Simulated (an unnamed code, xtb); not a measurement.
**C5H4BNS: which of two isomers lies lower**

Structure a: `N#CC1=CC=CB1S`, a singlet. Structure b: `N#CC1=CB(S)C=C1`, a singlet. Both are isolated molecules in the gas phase, relaxed with r2SCAN-D4/def2-SVP; the shapes shown needn't be the lowest conformers.

a (Å):

```yaml
atoms:
  - { symbol: C, position_ang: [-3.1449, -0.3084, -0.3437] }
  - { symbol: C, position_ang: [-1.7753, -0.5775, -0.5414] }
  - { symbol: C, position_ang: [-1.0379, -0.3914, -1.6737] }
  - { symbol: C, position_ang: [0.3796, -0.7989, -1.4783] }
  - { symbol: C, position_ang: [0.6205, -1.2613, -0.2260] }
  - { symbol: B, position_ang: [-0.7556, -1.1709, 0.5303] }
  - { symbol: N, position_ang: [-4.2692, -0.1198, -0.0815] }
  - { symbol: S, position_ang: [-1.1107, -1.6246, 2.2053] }
  - { symbol: H, position_ang: [-1.4181, 0.0063, -2.6202] }
  - { symbol: H, position_ang: [1.1134, -0.7162, -2.2871] }
  - { symbol: H, position_ang: [1.5986, -1.6083, 0.1128] }
  - { symbol: H, position_ang: [-2.4280, -1.2978, 2.1842] }
```

b (Å):

```xyz
12

C    -2.9230    0.9196   -0.0588
C    -1.8779   -0.0290   -0.2421
C    -1.0399   -0.1090   -1.3124
C    -0.5542   -1.8816    0.4084
C    -1.5833   -1.0948    0.7892
B    -0.0897   -1.3317   -0.9913
N    -3.7854    1.6871    0.1129
S     1.2104   -1.8840   -2.0724
H    -1.0899    0.5710   -2.1645
H     1.6580   -2.9100   -1.3114
H    -0.1808   -2.7129    1.0104
H    -2.1688   -1.1675    1.7116
```

Runs give these differences E(b) − E(a): GFN2-xTB +11.4 kJ/mol; HF/STO-3G +8.4 kJ/mol (at GFN2-xTB geometries); r2SCAN-D4/def2-SVP//GFN2-xTB +17.9 kJ/mol.

Problem. Estimate E(b) − E(a) at the level CCSD(T)/def2-SVP + ΔMP2/def2-TZVPP.

Solution. Calculated at CCSD(T)/def2-SVP + ΔMP2/def2-TZVPP: E(b) − E(a) = +13.1 kJ/mol, so structure a lies lower.

How the difference moves with the method:

| level | geometry | E(b) − E(a) (kJ/mol) | departure from the last row (kJ/mol) | job, with rough time for the two |
| --- | --- | --- | --- | --- |
| GFN2-xTB | GFN2-xTB | +11.4 | −1.7 | optimisation |
| HF/STO-3G | GFN2-xTB | +8.4 | −4.7 | single point, 1.7 s |
| r2SCAN-D4/def2-SVP//GFN2-xTB | GFN2-xTB | +17.9 | +4.8 | single point, 12 s |
| r2SCAN-D4/def2-SVP | r2SCAN-D4/def2-SVP | +17.6 | +4.5 | optimisation, 2.1 min |
| HF/def2-SVP | r2SCAN-D4/def2-SVP | +12.4 | −0.7 | part of the CCSD(T) run |
| MP2/def2-SVP | r2SCAN-D4/def2-SVP | +11.9 | −1.2 | part of the CCSD(T) run |
| CCSD(T)/def2-SVP | r2SCAN-D4/def2-SVP | +11.6 | −1.5 | single point |
| CCSD(T)/def2-SVP + ΔMP2/def2-TZVPP | r2SCAN-D4/def2-SVP | +13.1 |  | single point, 4.3 min |

As drawn, both hold the same kinds of bond in the same numbers.

The levels shown agree on the order. The largest departure from CCSD(T)/def2-SVP + ΔMP2/def2-TZVPP is that of r2SCAN-D4/def2-SVP//GFN2-xTB, 4.8 kJ/mol. The last row adds to CCSD(T) the change of the MP2 difference between the two basis sets, here +1.5 kJ/mol.

With thermal terms from frequencies at re-optimised GFN2-xTB minima (ideal gas, soft modes damped towards free rotors, one conformer each, 298.15 K, 1 atm): the zero-point term adds −0.2 kJ/mol; ΔH is +12.9 and ΔG +13.0 kJ/mol.

The correlated steps freeze 12 core orbitals. Programs: unnamed code, xtb 6.7.1; the last row on 2 threads of AMD EPYC (Zen 3) on a shared host.
